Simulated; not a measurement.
`[CH3][Al]([F])[F]` + CH₃NH₂ → `C[NH][Al]([F])[F]` + CH₄ at 600 K and 1 bar (ligand exchange at the Al–C bond).

Computed with an electronic-structure code on PBE0-D4/def2-TZVP structures; ΔE is electronic, products minus reactants. CCSD(T)/CBS is the MP2 limit (def2-TZVPP, def2-QZVPP) plus CCSD(T) − MP2 in def2-TZVPP, frozen cores. This one scheme is used for every species. Each species was taken in one conformer, which may not be the lowest.

| species | CCSD(T)/CBS energy (Eh) | H − E (kJ/mol) | S (J/(mol·K)) |
| --- | --- | --- | --- |
| `[CH3][Al]([F])[F]` | -481.63134 | 154.1 | 396.0 |
| CH₃NH₂ | -95.75281 | 199.3 | 283.8 |
| `C[NH][Al]([F])[F]` | -536.95512 | 213.0 | 420.6 |
| CH₄ | -40.46206 | 140.4 | 215.7 |

H − E and S are ideal-gas, rigid-rotor, harmonic terms from PBE0-D4/def2-TZVP, for one conformer and one mirror image of each species. 1 Eh = 2625.50 kJ/mol, R = 8.31446 J/(mol·K).

Problem. By hand: ΔE, ΔH, ΔS and ΔG.

Solution. ΔE = (-536.95512) + (-40.46206) − (-481.63134) − (-95.75281) = -0.03303 Eh = -86.7 kJ/mol. Δ(H − E) = 213.0 + 140.4 − 154.1 − 199.3 = 0.0, so ΔH = -86.7 kJ/mol. ΔS = 420.6 + 215.7 − 396.0 − 283.8 = -43.5 J/(mol·K). ΔG = -86.7 − 600 × (-43.5)/1000 = -60.6 kJ/mol.

Problem. By hand: the equilibrium constant, and the temperature at which ΔG would vanish if ΔH and ΔS stayed fixed.

Solution. log₁₀ K = −ΔG/(RT ln 10) = 5.3. ΔG = 0 at ΔH/ΔS = 1993 K.

ΔH outweighs TΔS. A doubt of 5 kJ/mol in ΔE shifts log₁₀ K by 0.4 here. Other conformers and mirror images would add mixing entropy, several J/(mol·K) or more a flexible species. Modes under 60 cm⁻¹, often nearly free rotors, make the harmonic entropy too high. These are equilibria of isolated gas molecules and say nothing of rates. Largest T1 diagnostic: 0.012 (customary marks: 0.02 for closed shells, 0.045 for open ones).

Wall times of runs on species here (5 to 9 atoms): PBE0-D4/def2-TZVPP single point (4 runs), 0.25 to 5 s each on 2 threads; CCSD(T)/def2-TZVPP single point (4 runs), 0.55 to 32 s each on 2 threads, plus one NVIDIA H100 GPU for one of the runs; PBE0-D4/def2-TZVP relaxation (4 runs), 0.85 to 49 s each on 2 threads; PBE0-D4/def2-TZVP vibrational analysis (4 runs), 1.7 s to 3.8 min each on 2 threads. The processor wasn't recorded. Some GPUs were shared with other jobs. The program was a development build.
